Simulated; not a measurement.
Compare A (`C1CC[C@H]2CCCC[C@H]2C1`) with its isomer B (`C1CC[C@H]2CCCC[C@@H]2C1`).

Gas-phase electronic energies from the program, PBE0-D4/def2-TZVP geometries. CCSD(T)/CBS is the MP2 limit (def2-TZVPP, def2-QZVPP) plus CCSD(T) − MP2 in def2-TZVPP, frozen cores. Functionals use def2-TZVPP. B3LYP here is the variant with VWN-RPA as its local correlation; programs differ in this.

Task: Which is lower in electronic energy at CCSD(T)/CBS, and by how much? (Best estimate.)

Result: the program gave: B, by 35.0 kJ/mol.

Task: Give E(B) − E(A) in kJ/mol with PBE0-D4, MP2/def2-TZVPP, CCSD/def2-TZVPP, PBE-D4, B3LYP-D4, HF/def2-TZVPP, r2SCAN-D4. (Estimate.)

Result: The calculation gave: PBE0-D4 -35.4, MP2/def2-TZVPP -35.0, CCSD/def2-TZVPP -35.3, PBE-D4 -34.4, B3LYP-D4 -35.1, HF/def2-TZVPP -41.8, r2SCAN-D4 -37.3. None reverses the order clearly.

Largest T1 diagnostic: 0.009.

In def2-TZVPP, CCSD(T) changes the Hartree–Fock value by +7.5 kJ/mol (the triples alone add +0.9 kJ/mol) and MP2 changes it by +6.8 kJ/mol.

Wall-clock times of runs on species here (28 atoms): B3LYP-D4/def2-TZVPP single point (2 runs), 4.5 to 7 s each; CCSD(T)/def2-TZVPP single point (2 runs), 2.2 to 2.8 min each. They ran on one NVIDIA H100 GPU, with 4 threads of AMD EPYC 7R13. The hosts and some GPUs were shared with other jobs. The program was a development build.
